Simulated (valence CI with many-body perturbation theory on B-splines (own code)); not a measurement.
**Lv103+: E2, M1, M2 decay**

Level of theory: valence CI with perturbative core correlation (CI+MBPT): three valence electrons over a frozen Dirac-Fock core [Ne], a basis of 11 s, 11 p, 10 d, 8 f, 5 g, 2 h functions for each j, with the one-electron correlation potential Σ1 (screened to all orders), the two-electron term Σ2, the three-electron term Σ3, Breit, model QED; selected single and double excitations, second order for the rest, scaled by the run's own slope (own B-spline code, finite nucleus).

The last digits are not significant, and no measured levels were compared; by estimate large intervals hold to a few tenths of a per cent, small ones and those within an open d or f shell to about a per cent. The start configuration was taken from a lighter ion of the sequence.

Lines 1 to 50 of 56 in falling wavelength, among levels below 13751 eV, chosen from the decays that carry over 1 % of a level's rate. Wavelengths and rates use the calculated energies. Electric multipoles are in the length gauge, E1 and E2 with the static RPA response of the core. S is in atomic units (e²a₀⁴ for E2 and M2, e²a₀⁶ for E3), for M1 in squared Bohr magnetons. Weak lines are less certain than strong ones. Lines between different terms over intervals too small for the method are left out, as are lines whose strength nearly cancels.

Levels are named by their leading jj configuration (3d3/2^4 stands for four electrons in 3d with j = 3/2), which in mixed levels can hold well under half, so a name can repeat and another be missing. Letters in brackets count levels of one name in rising energy.

| λ vac (Å) | Upper | Lower | Type | A (s⁻¹) | S (a.u.) |
| --- | --- | --- | --- | --- | --- |
| 3.407 | (3s 3p3/2 3d5/2) J=9/2 | (3s 3p1/2 3d5/2) J=5/2 [b] | E2 | 3.19e+09 | 1.31e-05 |
| 3.388 | (3s 3p3/2 3d5/2) J=9/2 | (3s 3p1/2 3d5/2) J=7/2 | M1 | 1.90e+11 | 2.74e+00 |
| 3.388 | (3s 3p3/2 3d5/2) J=9/2 | (3s 3p1/2 3d5/2) J=7/2 | E2 | 1.81e+10 | 7.22e-05 |
| 3.388 | (3s 3p1/2 3p3/2) J=3/2 [a] | (3s 3p1/2^2) J=1/2 | M1 | 1.99e+11 | 1.15e+00 |
| 3.362 | (3s 3p3/2 3d5/2) J=9/2 | (3s 3p1/2 3d5/2) J=5/2 [a] | E2 | 3.47e+10 | 1.33e-04 |
| 3.359 | (3s 3p3/2 3d5/2) J=7/2 [a] | (3s 3p1/2 3d5/2) J=5/2 [b] | M1 | 1.20e+11 | 1.35e+00 |
| 3.357 | (3s 3p1/2 3p3/2) J=5/2 | (3s 3p1/2^2) J=1/2 | E2 | 4.60e+10 | 1.05e-04 |
| 3.331 | (3s^2 3p3/2) J=3/2 | (3s^2 3p1/2) J=1/2 | M1 | 1.89e+11 | 1.04e+00 |
| 3.331 | (3s^2 3p3/2) J=3/2 | (3s^2 3p1/2) J=1/2 | E2 | 5.54e+10 | 8.11e-05 |
| 3.318 | (3s 3p3/2 3d5/2) J=1/2 | (3s 3p1/2 3d5/2) J=3/2 | M1 | 1.92e+11 | 5.19e-01 |
| 3.083 | (3s 3p1/2 3p3/2) J=5/2 | (3s^2 3p1/2) J=1/2 | M2 | 2.15e+09 | 3.21e-06 |
| 2.847 | (3s 3p1/2 3d3/2) J=3/2 [a] | (3s^2 3p1/2) J=1/2 | E2 | 2.39e+10 | 1.59e-05 |
| 2.822 | (3s 3p1/2 3d3/2) J=5/2 | (3s^2 3p1/2) J=1/2 | E2 | 8.82e+10 | 8.46e-05 |
| 2.821 | (3p1/2 3d3/2 3d5/2) J=9/2 | (3s 3p1/2 3d5/2) J=5/2 [b] | E2 | 6.65e+10 | 1.06e-04 |
| 2.808 | (3p1/2 3d3/2 3d5/2) J=9/2 | (3s 3p1/2 3d5/2) J=7/2 | E2 | 4.18e+10 | 6.52e-05 |
| 2.801 | (3p1/2^2 3d3/2) J=3/2 | (3s 3p1/2^2) J=1/2 | E2 | 1.31e+11 | 8.09e-05 |
| 2.793 | (3p1/2 3d3/2 3d5/2) J=3/2 [a] | (3s 3p1/2 3d5/2) J=5/2 [a] | E2 | 8.44e+10 | 5.13e-05 |
| 2.789 | (3p1/2 3d3/2 3d5/2) J=1/2 | (3s 3p1/2 3d5/2) J=5/2 [a] | E2 | 9.80e+10 | 2.95e-05 |
| 2.454 | (3p1/2 3d5/2^2) J=7/2 | (3s 3p1/2 3d5/2) J=3/2 | E2 | 1.58e+11 | 1.01e-04 |
| 2.452 | (3s 3p3/2 3d5/2) J=7/2 [a] | (3s^2 3p3/2) J=3/2 | E2 | 1.61e+11 | 1.02e-04 |
| 2.448 | (3s 3d5/2^2) J=5/2 | (3s^2 3d5/2) J=5/2 | E2 | 1.65e+11 | 7.75e-05 |
| 2.448 | (3p1/2 3d3/2 3d5/2) J=7/2 [a] | (3s 3p1/2 3d3/2) J=5/2 | E2 | 1.72e+11 | 1.08e-04 |
| 2.447 | (3p1/2 3d5/2^2) J=9/2 | (3s 3p1/2 3d5/2) J=5/2 [b] | E2 | 2.00e+11 | 1.57e-04 |
| 2.447 | (3s 3p3/2 3d5/2) J=3/2 [a] | (3s^2 3p3/2) J=3/2 | E2 | 3.38e+11 | 1.06e-04 |
| 2.444 | (3p1/2 3d5/2^2) J=3/2 | (3s 3p1/2 3d5/2) J=3/2 | E2 | 2.95e+11 | 9.19e-05 |
| 2.441 | (3p1/2 3d5/2^2) J=5/2 | (3s 3p1/2 3d5/2) J=3/2 | E2 | 8.63e+10 | 4.00e-05 |
| 2.440 | (3s 3d5/2^2) J=7/2 | (3s^2 3d5/2) J=5/2 | E2 | 5.46e+11 | 3.37e-04 |
| 2.439 | (3p1/2 3d5/2^2) J=5/2 | (3s 3p1/2 3d5/2) J=5/2 [b] | E2 | 3.54e+11 | 1.64e-04 |
| 2.438 | (3p1/2 3d5/2^2) J=9/2 | (3s 3p1/2 3d5/2) J=7/2 | E2 | 3.28e+11 | 2.52e-04 |
| 2.437 | (3s 3p1/2 3d5/2) J=5/2 [b] | (3s^2 3p1/2) J=1/2 | E2 | 3.05e+11 | 1.41e-04 |
| 2.436 | (3p1/2 3d3/2 3d5/2) J=9/2 | (3s 3p1/2 3d3/2) J=5/2 | E2 | 2.53e+11 | 1.94e-04 |
| 2.436 | (3s 3d5/2^2) J=3/2 | (3s^2 3d5/2) J=5/2 | E2 | 4.51e+11 | 1.38e-04 |
| 2.435 | (3s 3p1/2 3d5/2) J=3/2 | (3s^2 3p1/2) J=1/2 | E2 | 3.31e+11 | 1.01e-04 |
| 2.430 | (3p1/2^2 3d5/2) J=5/2 | (3s 3p1/2^2) J=1/2 | E2 | 2.64e+11 | 1.20e-04 |
| 2.429 | (3p1/2 3d5/2^2) J=5/2 | (3s 3p1/2 3d5/2) J=7/2 | E2 | 9.39e+10 | 4.25e-05 |
| 2.429 | (3p1/2 3d3/2 3d5/2) J=7/2 [a] | (3s 3p1/2 3d3/2) J=3/2 [a] | E2 | 7.63e+10 | 4.61e-05 |
| 2.429 | (3p1/2 3d5/2^2) J=7/2 | (3s 3p1/2 3d5/2) J=5/2 [a] | E2 | 3.30e+11 | 1.99e-04 |
| 2.428 | (3s 3p3/2 3d5/2) J=1/2 | (3s^2 3p3/2) J=3/2 | E2 | 3.27e+11 | 4.93e-05 |
| 2.426 | (3p1/2 3d3/2 3d5/2) J=5/2 [a] | (3s 3p1/2 3d3/2) J=3/2 [a] | E2 | 1.44e+11 | 6.47e-05 |
| 2.421 | (3s 3d5/2^2) J=1/2 | (3s^2 3d5/2) J=5/2 | E2 | 3.07e+11 | 4.56e-05 |
| 2.421 | (3p1/2 3d3/2 3d5/2) J=3/2 [a] | (3s 3p1/2 3d3/2) J=3/2 [a] | E2 | 1.93e+11 | 5.74e-05 |
| 2.420 | (3p1/2 3d5/2^2) J=1/2 | (3s 3p1/2 3d5/2) J=3/2 | E2 | 2.38e+11 | 3.53e-05 |
| 2.418 | (3p1/2 3d5/2^2) J=3/2 | (3s 3p1/2 3d5/2) J=5/2 [a] | E2 | 1.62e+11 | 4.80e-05 |
| 2.418 | (3p1/2 3d5/2^2) J=1/2 | (3s 3p1/2 3d5/2) J=5/2 [b] | E2 | 3.23e+11 | 4.77e-05 |
| 2.417 | (3p1/2 3d3/2 3d5/2) J=1/2 | (3s 3p1/2 3d3/2) J=3/2 [a] | E2 | 2.16e+11 | 3.18e-05 |
| 1.899 | (3s^2 4p1/2) J=1/2 | (3s^2 3p3/2) J=3/2 | E2 | 3.00e+12 | 1.32e-04 |
| 1.545 | (3s^2 4p3/2) J=3/2 | (3s^2 3p3/2) J=3/2 | E2 | 2.03e+12 | 6.38e-05 |
| 1.545 | (3s 3p1/2 4p3/2) J=3/2 [a] | (3s 3p1/2 3p3/2) J=3/2 [a] | E2 | 1.60e+12 | 5.04e-05 |
| 1.056 | (3s^2 4p3/2) J=3/2 | (3s^2 3p1/2) J=1/2 | E2 | 1.78e+12 | 8.31e-06 |
| 1.019 | (3s 3p1/2 4d3/2) J=3/2 [a] | (3s^2 3p1/2) J=1/2 | E2 | 4.47e+12 | 1.76e-05 |

A run of the calculation behind this needed 74 s (wall time) on one thread of Arm Neoverse V1. The host was shared with other jobs, which can slow a run.
